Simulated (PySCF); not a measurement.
Isomers of C5H7NO2Si.

All values: B3LYP/def2-SVPD (PySCF) at GFN2-xTB geometries, gas phase, one conformer each. Core orbitals are frozen in the response; Δα² is half the sum of the squared differences of the principal polarisabilities.

Question: Rank by dipole moment, lowest first.
A. `[CH2:1]=[C:2]([C:3]#[N:4])[CH2:5][SiH2:6][C:7](=[O:8])[OH:9]` with C1–C2–C5–Si6 102°, C2–C5–Si6–C7 -65°, C5–Si6–C7–O8 -16°, Si6–C7–O9–H 180°
B. `[CH2:1]=[CH:2][C:3](=[O:4])[C@@H:5]([C:6]#[N:7])[O:8][SiH3:9]` with C1–C2–C3–O4 -3°, C2–C3–C5–C6 59°, C3–C5–O8–Si9 -7°
C. `[OH:1][Si@H:2]1[O:3][CH2:4][c:5]2[cH:6][cH:7][cH:8][n:9]21` with H–O1–Si2–O3 -41°, O1–Si2–O3–C4 134°, Si2–O3–C4–C5 -12°, O3–C4–C5–C6 -174°, O1–Si2–N9–C8 57°
D. `[N:1]#[C:2][C@@H:3]1[CH2:4][O:5][SiH2:6][CH2:7][C:8]1=[O:9]` with C2–C3–C4–O5 -65°, C3–C4–O5–Si6 -45°, C4–O5–Si6–C7 34°, O5–Si6–C7–C8 -39°
E. `[N:1]#[C:2][C@@H:3]1[CH2:4][O:5][SiH2:6][C:7](=[O:8])[CH2:9]1` with C2–C3–C4–O5 175°, C3–C4–O5–Si6 45°, C4–O5–Si6–C7 -23°, O5–Si6–C7–O8 -159°

Answer: C (0.90 D), D (2.34 D), E (2.75 D), A (3.32 D), B (4.42 D).

Question: Rank by HOMO–LUMO gap, highest first.
A. `[OH:1][Si@H:2]1[O:3][CH2:4][c:5]2[cH:6][cH:7][cH:8][n:9]21` with H–O1–Si2–O3 -41°, O1–Si2–O3–C4 134°, Si2–O3–C4–C5 -12°, O3–C4–C5–C6 -174°, O1–Si2–N9–C8 57°
B. `[CH2:1]=[CH:2][C:3](=[O:4])[C@@H:5]([C:6]#[N:7])[O:8][SiH3:9]` with C1–C2–C3–O4 -3°, C2–C3–C5–C6 59°, C3–C5–O8–Si9 -7°
C. `[N:1]#[C:2][C@@H:3]1[CH2:4][O:5][SiH2:6][CH2:7][C:8]1=[O:9]` with C2–C3–C4–O5 -65°, C3–C4–O5–Si6 -45°, C4–O5–Si6–C7 34°, O5–Si6–C7–C8 -39°

Answer: C (5.99 eV), A (5.80 eV), B (4.98 eV).

Question: Rank by HOMO energy, highest first.
A. `[N:1]#[C:2][C@@H:3]1[CH2:4][O:5][SiH2:6][C:7](=[O:8])[CH2:9]1` with C2–C3–C4–O5 175°, C3–C4–O5–Si6 45°, C4–O5–Si6–C7 -23°, O5–Si6–C7–O8 -159°
B. `[CH2:1]=[C:2]([C:3]#[N:4])[CH2:5][SiH2:6][O:7][CH:8]=[O:9]` with C1–C2–C5–Si6 100°, C2–C5–Si6–O7 -179°, C5–Si6–O7–C8 176°, Si6–O7–C8–O9 -1°
C. `[OH:1][Si@H:2]1[O:3][CH2:4][c:5]2[cH:6][cH:7][cH:8][n:9]21` with H–O1–Si2–O3 -41°, O1–Si2–O3–C4 134°, Si2–O3–C4–C5 -12°, O3–C4–C5–C6 -174°, O1–Si2–N9–C8 57°
D. `[CH2:1]=[CH:2][C:3](=[O:4])[C@@H:5]([C:6]#[N:7])[O:8][SiH3:9]` with C1–C2–C3–O4 -3°, C2–C3–C5–C6 59°, C3–C5–O8–Si9 -7°
E. `[N:1]#[C:2][C@@H:3]1[CH2:4][O:5][SiH2:6][CH2:7][C:8]1=[O:9]` with C2–C3–C4–O5 -65°, C3–C4–O5–Si6 -45°, C4–O5–Si6–C7 34°, O5–Si6–C7–C8 -39°

Answer: C (-5.95 eV), A (-7.09 eV), E (-7.71 eV), B (-7.87 eV), D (-8.01 eV).

All values together:

```csv
SMILES,μ (D),HOMO (eV),LUMO (eV),α (Å³),Δα (Å³)
N#C[C@@H]1CO[SiH2]CC1=O,2.34,-7.71,-1.72,13.01,1.96
N#C[C@@H]1CO[SiH2]C(=O)C1,2.75,-7.09,-2.13,13.33,5.44
O[Si@H]1OCc2cccn21,0.90,-5.95,-0.15,13.17,5.40
C=CC(=O)[C@@H](C#N)O[SiH3],4.42,-8.01,-3.03,14.12,5.46
C=C(C#N)C[SiH2]C(=O)O,3.32,-7.65,-1.73,14.35,3.54
C=C(C#N)C[SiH2]OC=O,4.35,-7.87,-1.93,14.07,4.44
```

Conformers: `[N:1]#[C:2][C@@H:3]1[CH2:4][O:5][SiH2:6][CH2:7][C:8]1=[O:9]` with C2–C3–C4–O5 -65°, C3–C4–O5–Si6 -45°, C4–O5–Si6–C7 34°, O5–Si6–C7–C8 -39°; `[N:1]#[C:2][C@@H:3]1[CH2:4][O:5][SiH2:6][C:7](=[O:8])[CH2:9]1` with C2–C3–C4–O5 175°, C3–C4–O5–Si6 45°, C4–O5–Si6–C7 -23°, O5–Si6–C7–O8 -159°; `[OH:1][Si@H:2]1[O:3][CH2:4][c:5]2[cH:6][cH:7][cH:8][n:9]21` with H–O1–Si2–O3 -41°, O1–Si2–O3–C4 134°, Si2–O3–C4–C5 -12°, O3–C4–C5–C6 -174°, O1–Si2–N9–C8 57°; `[CH2:1]=[CH:2][C:3](=[O:4])[C@@H:5]([C:6]#[N:7])[O:8][SiH3:9]` with C1–C2–C3–O4 -3°, C2–C3–C5–C6 59°, C3–C5–O8–Si9 -7°; `[CH2:1]=[C:2]([C:3]#[N:4])[CH2:5][SiH2:6][C:7](=[O:8])[OH:9]` with C1–C2–C5–Si6 102°, C2–C5–Si6–C7 -65°, C5–Si6–C7–O8 -16°, Si6–C7–O9–H 180°; `[CH2:1]=[C:2]([C:3]#[N:4])[CH2:5][SiH2:6][O:7][CH:8]=[O:9]` with C1–C2–C5–Si6 100°, C2–C5–Si6–O7 -179°, C5–Si6–O7–C8 176°, Si6–O7–C8–O9 -1°.

Timing: 6 timed runs behind this (TDDFT B3LYP/def2-SVPD; inputs of 16 atoms) took 37 s to 2.6 min of wall time each (median 67 s), on one thread of various Arm Neoverse and Intel Xeon processors. The hosts were shared with other jobs, which can slow a run.
